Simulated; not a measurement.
Results of a calculation; reference values are marked as such.
Exchange energies: the exact (Fock) value of the Kohn-Sham orbitals and density-functional approximations, in hartree. Species: Sr [Kr] 5s2; Ga3+ [Ar] 3d10; Rf4+ [Rn] 5f14; Ag [Kr] 4d10 5s1; Ne [Ne]. Level of theory: non-relativistic Kohn-Sham, exchange-only LDA, spin-polarised, spherical densities, point nucleus (a radial shooting solver on a logarithmic mesh with Libxc functionals). Every spin shell is full or empty, so the densities are truly spherical. Functionals are evaluated on that one density, not self-consistently.

| functional | Sr | Ga3+ | Rf4+ | Ag | Ne |
|---|---|---|---|---|---|
| exact | -101.752 | -72.6511 | -526.927 | -143.705 | -11.9739 |
| LDA | -96.246 | -68.461 | -509.26 | -136.65 | -10.937 |
| B88 | -101.82 | -72.819 | -527.30 | -143.83 | -12.034 |
| PBEsol | -99.237 | -70.827 | -518.53 | -140.47 | -11.563 |
| PW86 | -101.77 | -72.847 | -524.52 | -143.56 | -12.118 |
| OPTX | -102.69 | -73.330 | -538.65 | -145.46 | -12.014 |
| WC | -100.80 | -72.002 | -524.10 | -142.53 | -11.808 |
| AM05 | -96.669 | -68.857 | -510.09 | -137.15 | -11.098 |
| SOGGA | -99.221 | -70.810 | -518.50 | -140.45 | -11.556 |
| B86b | -101.82 | -72.822 | -526.90 | -143.80 | -12.047 |
| EV93 | -101.69 | -72.904 | -524.02 | -143.41 | -12.271 |
| TPSS | -101.62 | -72.746 | -524.45 | -143.41 | -12.073 |
| revTPSS | -100.91 | -72.216 | -522.37 | -142.48 | -12.005 |

Time and hardware: 5 timed runs behind this took 0.1 to 0.32 s of wall time each (median 0.19 s), on one thread (processor not recorded).
